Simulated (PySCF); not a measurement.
Geometry (Å), X unknown:
```
atom      x      y      z
  X1   0.00   0.00   0.00
  N2  -0.03   0.00   2.30
  H3  -0.49   0.82   2.68
  H4   0.91  -0.03   2.70
  H5  -0.53  -0.81   2.67
  N6   0.02   0.00  -2.29
  H7   0.53   0.81  -2.66
  H8  -0.91   0.03  -2.69
  H9   0.48  -0.83  -2.66
 C10   2.02  -0.01   0.00
 O11   3.17  -0.02   0.00
 C12  -2.02   0.01  -0.01
 O13  -3.18   0.02  -0.04
 C14   0.01   2.02   0.02
 O15   0.02   3.18   0.03
 C16  -0.01  -2.02   0.01
 O17  -0.02  -3.17   0.02
```

Total charge 0, multiplicity 1, PBE0-D3(BJ)/def2-SVP geometry.

GIAO shieldings of the other atoms, PBE0, x2c-TZVPall-2c with free s on X and pcSseg-1 elsewhere, two-component X2C with screened spin–orbit coupling, gas phase (PySCF).

| atoms | spin-free (ppm) | with spin–orbit (ppm) |
| --- | --- | --- |
| O11/O13/O15/O17 | -83.1 | -82.3 |
| N2/N6 | 286.6 | 301.8 |
| C10/C12/C14/C16 | -37.9 | -35.4 |
| H3/H4/H5/H7/H8/H9 | 30.74 | 30.65 |

The difference holds spin–orbit coupling.

Question: What is X, and roughly what is its own shielding with spin–orbit coupling?

Answer: X is molybdenum (Mo); σ = 518 ppm at X1. The compound is trans-Mo(NH3)2(CO)4 (SMILES [NH3]->[Mo](<-[NH3])(<-[C-]#[O+])(<-[C-]#[O+])(<-[C-]#[O+])<-[C-]#[O+]).

Of two timed runs behind this (inputs of 17 atoms), the shorter needed 3.2 min of wall time and the longer 10 min, on one thread of Intel Xeon Platinum 8259CL. The hosts were shared with other jobs.
